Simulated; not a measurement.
Question: Coulomb parameter of the 4f shell of the thulium ion Tm+ in the model configuration [Xe] 4f12 6s1 6p1, as a second difference U = [E(n + 1) + E(n - 1) - 2 E(n)] / (1)^2 with all orbitals relaxed. "Bare": the charge of the atom changes with n. "Screened": the 6p shell takes up the change at fixed total charge, which measures U(4f,4f) + U(6p,6p) - 2 U(4f,6p). All-electron calculation, scalar-relativistic Kohn-Sham, PBEsol, spin-unpolarised, spherical densities, point nucleus. Program: a radial shooting solver on a logarithmic mesh with Libxc functionals. Estimate both.

Answer: U(bare) = 17.043 eV, U(screened by 6p) = 9.267 eV, against the Slater integral F0(4f,4f) = 33.849 eV with frozen orbitals.

Time and hardware: 5 timed runs behind this took 0.22 to 0.3 s of wall time each (median 0.25 s), on one thread (processor not recorded).
